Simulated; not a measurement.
Values are calculated unless marked as measured or tabulated.
Be3+, configuration 1s0.5 2p0.5 (fractional occupations, a model configuration). Code: a radial shooting solver on a logarithmic mesh with Libxc functionals. Model: scalar-relativistic Kohn-Sham, BLYP, spin-polarised, spherical densities, finite nucleus; open shells are filled with parallel spins first; Fermi nuclear charge, rms radius 2.519 fm.

Normalised radial functions P(r) = r R(r), r in bohr:

| r | 1s up | 2p up |
|---|---|---|
| 0.02939 | 0.4300 | 0.0050 |
| 0.03533 | 0.5045 | 0.0071 |
| 0.0428 | 0.5930 | 0.0103 |
| 0.05145 | 0.6881 | 0.0146 |
| 0.06234 | 0.7975 | 0.0209 |
| 0.07494 | 0.9106 | 0.0294 |
| 0.0908 | 1.0342 | 0.0418 |
| 0.11 | 1.1585 | 0.0591 |
| 0.1322 | 1.2716 | 0.0815 |
| 0.1602 | 1.3741 | 0.1131 |
| 0.1926 | 1.4469 | 0.1530 |
| 0.2334 | 1.4837 | 0.2068 |
| 0.2805 | 1.4705 | 0.2716 |
| 0.3399 | 1.3976 | 0.3539 |
| 0.4086 | 1.2689 | 0.4458 |
| 0.495 | 1.0805 | 0.5515 |
| 0.595 | 0.8646 | 0.6549 |
| 0.721 | 0.6287 | 0.7531 |
| 0.8667 | 0.4198 | 0.8231 |
| 1.05 | 0.2434 | 0.8532 |
| 1.262 | 0.1252 | 0.8263 |
| 1.529 | 0.0522 | 0.7341 |
| 1.838 | 0.0183 | 0.5942 |
| 2.228 | 0.0047 | 0.4214 |
| 2.677 | 0.0010 | 0.2632 |
| 3.244 | 0.0001 | 0.1350 |
| 3.9 | 0.0000 | 0.0582 |
| 4.725 | 0.0000 | 0.0187 |

1s up: eigenvalue -207.32 eV, 0 radial nodes, <r> = 0.369 bohr, 90 % of the charge inside 0.655 bohr. 2p up: eigenvalue -42.905 eV, 0 radial nodes, <r> = 1.33 bohr, 90 % of the charge inside 2.13 bohr.

The run behind this took 0.09 s of wall time on one thread of Arm Neoverse N1. The host was shared with other jobs, which can slow a run.
